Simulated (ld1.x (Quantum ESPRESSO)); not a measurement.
**Pseudopotential generation for rubidium (Rb): PAW, PBE, scalar-relativistic.**

The input file (ld1.x (Quantum ESPRESSO) 7.5):

```
&input
   title='Rb', zed=37., rel=1, dft='PBE', iswitch=3,
   config='[Kr] 4d0.5 5s0.5 5p0',
   nld=3, rlderiv=4.90, eminld=-2.0, emaxld=5.0, deld=0.02
 /
 &inputp
   pseudotype=3, lpaw=.true., tm=.true., lloc=-1, rcloc=3.15,
   nlcc=.true., new_core_ps=.true., rcore=0.60,
   which_augfun='PSQ', rmatch_augfun_nc=.true.,
   file_pseudopw='Rb.UPF', file_wfcaegen='ae.wfc', file_wfcncgen='nc.wfc', file_beta='beta', file_chi='chi', file_wfcusgen='us.wfc'
 /
6
5S  1  0   0.50   0.00  3.50  4.50  0.0
5S  1  0   0.00   0.20  3.50  4.50  0.0
5P  2  1   0.00   0.00  3.70  4.15  0.0
5P  2  1   0.00   0.55  3.70  4.15  0.0
4D  3  2   0.50   0.00  0.55  0.70  0.0
4D  3  2   0.00   0.30  0.55  0.70  0.0
 &test
   configts(1)='4d0.5 5s0.5 5p0'
 /
```

Command:

```bash
ld1.x < Rb.in > Rb.out
```

Resulting log (shortened: banner, matrices, multipoles, cross overlaps and the repeated all-electron block are left out):

```
[... start of the log left out ...]

     Required augmentation: PSQ   radius:    4.500000

     Q pseudized with Bessel functions
     Expected ecutrho=    1379.1873 due to l1=  2   l2=  2

     Estimated PAW energy = -201.296408 Ryd

     ------------------- End of pseudopotential generation -------------------

     Computing logarithmic derivative in   4.93006

       Warning: n=3, l=2 expected 0 nodes, found 1
       Setting wfc to zero for this iteration
       (This warning will only be printed once per wavefunction)

       Zero norm: self consistency problem; state:  1 (l=  2, j=0.0)

       Warning: n=1, l=0 expected 0 nodes, found 1
       Setting wfc to zero for this iteration
       (This warning will only be printed once per wavefunction)

       Zero norm: self consistency problem; state:  2 (l=  0, j=0.0)
       Zero norm: self consistency problem; state:  1 (l=  2, j=0.0)
       Zero norm: self consistency problem; state:  2 (l=  0, j=0.0)
       Zero norm: self consistency problem; state:  1 (l=  2, j=0.0)
       Zero norm: self consistency problem; state:  1 (l=  2, j=0.0)

 %%%%%%%%%%%%%%%%%%%%%%%%%%%%%%%%%%%%%%%%%%%%%%%%%%%%%%%%%%%%%%%%%%%%%%%%%%%%%%
     Error in routine new_paw_hamiltonian (1):
     negative rho
 %%%%%%%%%%%%%%%%%%%%%%%%%%%%%%%%%%%%%%%%%%%%%%%%%%%%%%%%%%%%%%%%%%%%%%%%%%%%%%

     stopping ...
```

The run stopped because the pseudo-density turned negative during the self-consistent test, most likely because a state had been found with a wrong node count and its wave set to zero before.

The run took about 0.93 s on one core of a shared server CPU.
